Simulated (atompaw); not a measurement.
# polonium (Po): one change to a PAW (atompaw) potential, before and after

polonium, PAW, made with atompaw 4.2.0.5 (PBE, non-relativistic). Core [Xe] 4f14 5d10, reference 6s2 6p4. Waves: 6s (bound): rc 2.15 bohr; 6s channel at 3 Ry: rc 1.90 bohr; 6p (bound): rc 2.15 bohr; 6p channel at 0.3 Ry: rc 2.15 bohr. Local part: vpsmatchnc scheme with l = 2 at 0 Ry, radius 1.85 bohr. Core correction: smooth core density matched at 2.10 bohr. Augmentation charge: sinc compensation charge, radius 2.10 bohr; PAW radius 2.15 bohr; waves and projectors: custom polynom vanderbiltortho.

All-electron outer shells of the reference configuration (PBE, non-relativistic, ld1.x):

```json
{"shell": "5p", "level (eV)": "-99.47", "outermost node (bohr)": "0.49", "outermost maximum (bohr)": "0.88"}
{"shell": "5d", "level (eV)": "-37.65", "outermost node (bohr)": "0.50", "outermost maximum (bohr)": "0.99"}
{"shell": "6s", "level (eV)": "-13.19", "outermost node (bohr)": "1.07", "outermost maximum (bohr)": "2.03"}
{"shell": "6p", "level (eV)": "-5.77", "outermost node (bohr)": "1.15", "outermost maximum (bohr)": "2.38"}
```

Change: scalar-relativistic.

Cutoffs: the cutoffs (Ry, on a coarse ladder) from which the occupation-weighted sum of valence levels, in a spherical-Bessel basis at the reference potential, stays within 10 and 1 mRy of its value at 400 Ry; they do not see the model core or the augmentation charge, which bear on the density cutoff.

Q: What does the change do?

A: The potential gets softer (15 Ry and 30 Ry → 15 Ry and 25 Ry); both files keep a bound ghost (p, s).

| quantity | base | changed |
| --- | --- | --- |
| cutoff, loose | 15 Ry | 15 Ry |
| cutoff, tight | 30 Ry | 25 Ry |
| loose cutoff by channel (10 mRy a level) | s 10 Ry, p 6 Ry | s 10 Ry, p 8 Ry |
| bound ghosts | p, s | s, p |
| s: phases at 2.16 bohr within 0.05 rad from the reference energy up to (Ry; the scan ends near 5) | to the end of the scan | to the end of the scan |
| p: phases at 2.16 bohr within 0.05 rad from the reference energy up to (Ry; the scan ends near 5) | to the end of the scan | 0.7 |
| lowest overlap eigenvalue by channel | s 0.81, p 0.35 | s 0.49, p 0.29 |

 A true bound ghost makes a file unfit for plane-wave use even where its test errors are small: the radial tests pick states by their node count and pass the ghost by. The cutoffs see the waves, projectors and local potential, not the compensation charge or the core.

The phases are scanned on a grid, which can step over a narrow ghost, so a range of agreement may be shorter than given.

Time and hardware: of two timed runs behind this, the shorter took 0.72 s of wall time and the longer 9.2 s, on one thread (processor not recorded).
